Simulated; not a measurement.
Molecule: ZnBr (charge 0, doublet). SMILES of the parent species: [Br][Zn]
Structure (B3LYP-D3(BJ)/def2-TZVP minimum search):
```xyz
2

Zn     0.0000     0.0000    -1.2602
Br     0.0000     0.0000     1.0802
```
Charge 0, spin multiplicity 2.

Unscaled harmonic wavenumbers (cm⁻¹) in rising order, each level at its own minimum reached from this structure; the order of modes can differ between levels, and a negative number is imaginary. B3LYP-D3(BJ)/def2-TZVP: 253.

HF/3-21G: 287. Zero-point energy 0.4 against 0.4 kcal/mol.

B3LYP/LANL2DZ: 216. Zero-point energy 0.3 against 0.4 kcal/mol.
